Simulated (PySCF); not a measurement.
Computed shifts of a molecule C₄H₄F₂O₂, PBE0/pcSseg-1 (PySCF), GIAO, gas phase, equivalent atoms averaged, in ppm (number of nuclei): ¹³C: 177.6 (1), 119.2 (1), 106.0 (1), 62.8 (1). ¹⁹F: -154.5 (2). ¹H: 6.00 (1), 5.88 (1), 4.03 (2). References: ¹³C against TMS (σ = 186.3 ppm); ¹⁷O against H2O (σ = 334.2 ppm); ¹⁹F against CFCl3 (σ = 167.2 ppm); ¹H against TMS (σ = 31.56 ppm), references at their B3LYP-D3(BJ)/def2-TZVP geometries, non-relativistic. Geometry optimised at B3LYP-D3(BJ)/def2-SVP. One conformer was computed; it need not be the lowest.

### Question
Which molecule gave these data?
A. C=C1OC(C(F)F)O1
B. COC(=O)C=C(F)F
C. C[C@]1(F)OC=C(F)O1
D. C=CC1OC(F)(F)O1

### Answer
A, C=C1OC(C(F)F)O1
